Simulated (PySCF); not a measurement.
Cartesian coordinates in Å; atom numbers follow the order of the lines, from 1:
```xyz
19

In    0.811    0.017    0.595
C     0.412    0.012    2.726
H    -0.670    0.110    2.896
H     0.923    0.846    3.231
H     0.755   -0.926    3.188
C     2.693    0.037   -0.479
H     2.497   -0.043   -1.558
H     3.338   -0.802   -0.175
H     3.243    0.972   -0.292
N    -0.533    1.494   -0.365
C    -1.573    1.225   -1.124
C    -2.064   -0.034   -1.490
C    -1.540   -1.276   -1.107
N    -0.493   -1.508   -0.347
H    -0.382    2.490   -0.245
H    -2.135    2.082   -1.527
H    -2.945   -0.050   -2.132
H    -2.082   -2.152   -1.498
H    -0.317   -2.499   -0.212
```

PySCF 2.14.0 with density-fitted response routines calculation with structure optimised with PBE0-D3(BJ)/def2-SVP and NMR shieldings at KT2/pcSseg-1 (def2-TZVP on In)/GIAO; scalar relativity only through the core potential, rapidly exchanging positions averaged, one computed conformer, gas phase.

δ = σ(ref) − σ, references computed at the same level: TMS for 13C (σref 183.22), 1H (σref 31.18); 15N (σref 264.30) vs NH3.

```json
{"atoms": "C12", "nucleus": "13C", "count": "1", "δ (ppm)": "89.7"}
{"atoms": "C11/C13", "nucleus": "13C", "count": "2", "δ (ppm)": "153.1"}
{"atoms": "H3/H4/H5/H7/H8/H9", "nucleus": "1H", "count": "6", "δ (ppm)": "-0.21"}
{"atoms": "N10/N14", "nucleus": "15N", "count": "2", "δ (ppm)": "183.3"}
{"atoms": "H16/H18", "nucleus": "1H", "count": "2", "δ (ppm)": "?"}
{"atoms": "C2/C6", "nucleus": "13C", "count": "2", "δ (ppm)": "-8.1"}
{"atoms": "H17", "nucleus": "1H", "count": "1", "δ (ppm)": "?"}
{"atoms": "H15/H19", "nucleus": "1H", "count": "2", "δ (ppm)": "5.54"}
```

Problem. Complete the table.

Solution. 
- H16/H18: 7.07 ppm, hydrogen on a carbon bonded to C, N
- H17: 4.09 ppm, hydrogen on a carbon bonded to 2 C

In is described by an effective core potential, so it has no shielding of its own here; spin–orbit effects on the atoms bonded to it, which can be large, are absent, and the values of these neighbours are rough. Exchangeable OH/NH protons stand at their gas-phase positions; hydrogen bonding in a real sample shifts them, mostly to higher δ. Shifts are as computed, not scaled to solution data. Of 1309 compounds with measured shifts, 239 miss one by over three times the rms of a fit or turn the order of signals round; such compounds aren't used in these exercises. Experimental scales use liquid or dissolved standards, which lie at an offset from isolated NH3 (liquid NH3: subtract about 20 ppm). Unscaled 15N shifts of sp2 nitrogen come out 20 to 40 ppm too high even then.

Timing: the KT2/pcSseg-1 In:def2-TZVP NMR shielding run behind this (19 atoms in its input) took 76 s on one thread of Arm Neoverse V1, with a peak memory of 1.1 GiB. The host was shared, so the time is rough.
